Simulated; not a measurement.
At20+, 65 electrons, occupied as [Kr] 4d10 4f14 5s2 5p3.

Method: non-relativistic Kohn-Sham, PBE, spin-polarised, spherical densities, point nucleus; open shells are filled with parallel spins first (spin-orbit coupling, left out, can overturn this in heavy ions); relativity is left out, which matters for an element this heavy; computed with a radial shooting solver on a logarithmic mesh with Libxc functionals.

Energy parts (eV):
total: -574815.89
kinetic: 574709.95
electron-nucleus: -1336346.67
Hartree: 196803.86
exchange-correlation: -9983.03

Orbitals (lengths in bohr, moments of r in powers of bohr; r(90%) holds 90 % of the orbital's charge):
orbital  occ.  eigenvalue (eV)  <1/r>      <r>  r(90%)
1s up       1        -85623.22  84.45  0.01780  0.0316
1s down     1        -85622.56  84.45  0.01780  0.0316
2s up       1        -14941.22  19.95  0.07473   0.114
2s down     1        -14940.89  19.95  0.07473   0.114
2p up       3        -14427.69  19.99  0.06308   0.102
2p down     3        -14427.12  19.99  0.06308   0.102
3s up       1        -3965.222  7.796   0.1872   0.273
3s down     1        -3964.829  7.796   0.1872   0.273
3p up       3        -3718.785  7.756   0.1779   0.265
3p down     3        -3718.290  7.756   0.1779   0.265
3d up       5        -3259.183  7.698   0.1547   0.239
3d down     5        -3258.696  7.698   0.1547   0.239
4s up       1        -1254.003  3.483   0.4043   0.576
4s down     1        -1253.115  3.484   0.4041   0.575
4p up       3        -1143.699  3.403   0.4053   0.584
4p down     3        -1142.733  3.405   0.4050   0.583
4d up       5        -939.3886  3.243   0.4050   0.598
4d down     5        -938.3352  3.247   0.4045   0.597
4f up       7        -659.8733  2.982   0.3991   0.620
4f down     7        -658.6982  2.988   0.3979   0.617
5s up       1        -549.5463  1.693   0.8023    1.12
5s down     1        -543.2648  1.696   0.8019    1.12
5p up       3        -505.5468  1.628   0.8277    1.16
5p down     0        -499.2599  1.630   0.8280    1.16

The highest occupied level is 5p up at -505.55 eV. The electron density at the nucleus is 4.421e+05 e/bohr^3. Virial ratio -V/T = 2.00018. For comparison, the ionisation energy in NIST's Atomic Spectra Database is 540 eV (theoretical). In exact Kohn-Sham theory the highest level is minus the ionisation energy, but local and semilocal functionals leave it too shallow, through self-interaction and a potential that decays too fast; potentials with the right tail come closer. Spin moment in Bohr magnetons: 3. The density falls to 0.001 e/bohr^3 at r = 1.77 bohr.

Cost: the calculation behind this took 0.27 s on one thread (processor not recorded).
